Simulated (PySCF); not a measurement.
Compound: C5H13NSi2.
Numbering: `[CH2:1]=[CH:2][CH2:3][Si@H:4]1[CH2:5][CH2:6][SiH2:7][NH:8]1` (hydrogens: H9, H10 on C1; H11 on C2; H12, H13 on C3; H14 on Si4; H15, H16 on C5; H17, H18 on C6; H19, H20 on Si7; H21 on N8)

All values: PBE0/pcSseg-1 (PySCF, non-relativistic), on one gas-phase PBE0-D3(BJ)/def2-SVP geometry that isn't relaxed in the solvent. The solvent is an IEF-PCM continuum (van der Waals radii × 1.2). The model holds no explicit solvent molecules, cavitation or dispersion.

Gas phase at PBE0/pcSseg-1: HOMO -6.87 eV, LUMO 0.19 eV, dipole 0.32 D.

Question: What does the continuum do to the energy, the frontier levels and the dipole at PBE0/pcSseg-1 in benzene and acetone?

Answer: 
| solvent | ε | E(solvent) − E(gas) (kJ/mol) | polarisation term (kJ/mol) | distortion of the solute (kJ/mol) | HOMO (eV) | LUMO (eV) | dipole (D) |
| --- | --- | --- | --- | --- | --- | --- | --- |
| benzene | 2.271 | -6.20 | -6.44 | 0.24 | -6.84 | 0.22 | 0.39 |
| acetone | 20.49 | -13.75 | -14.99 | 1.24 | -6.84 | 0.21 | 0.53 |

The polarisation term is half the interaction of the solute with the surface charges that it induces; the rest is the cost of distorting the solute's density. The sum is the electrostatic part of solvation alone. From benzene to acetone the lowering changes by a factor 2.22, Onsager's factor (ε − 1)/(2ε + 1) by 2.02 and ε itself by 9.0.

Question: Which IAO charges (PBE0/pcSseg-1) respond most in acetone (means over atoms taken as equivalent)?

Answer: 
```json
{"atoms": "C1", "environment": "terminal =CH2 carbon", "gas (e)": "-0.333", "solvent (e)": "-0.352", "change": "-0.019"}
{"atoms": "H21", "environment": "N–H hydrogen", "gas (e)": "+0.265", "solvent (e)": "+0.279", "change": "+0.014"}
{"atoms": "H14", "environment": "Si–H hydrogen", "gas (e)": "-0.157", "solvent (e)": "-0.168", "change": "-0.011"}
{"atoms": "H20", "environment": "Si–H hydrogen", "gas (e)": "-0.157", "solvent (e)": "-0.165", "change": "-0.008"}
{"atoms": "H11", "environment": "vinylic hydrogen", "gas (e)": "+0.138", "solvent (e)": "+0.146", "change": "+0.008"}
{"atoms": "H12", "environment": "methylene hydrogen", "gas (e)": "+0.148", "solvent (e)": "+0.154", "change": "+0.006"}
{"atoms": "H16", "environment": "methylene hydrogen", "gas (e)": "+0.139", "solvent (e)": "+0.145", "change": "+0.006"}
{"atoms": "H19", "environment": "Si–H hydrogen", "gas (e)": "-0.144", "solvent (e)": "-0.150", "change": "-0.006"}
```

Question: How do the nuclear quadrupole coupling constants eQVzz/h respond in acetone?

Answer: 
```csv
nucleus,Q (barn),gas (MHz),solvent (MHz),η gas,η solvent
14N at N8,0.02044,-3.59,-3.45,0.42,0.37
```

The run took 41 s on Intel Xeon Platinum 8488C, one thread, shared host, and the process peaked at 1.3 GiB of memory. This is the whole shielding run at PBE0/pcSseg-1 in acetone, SCF included.
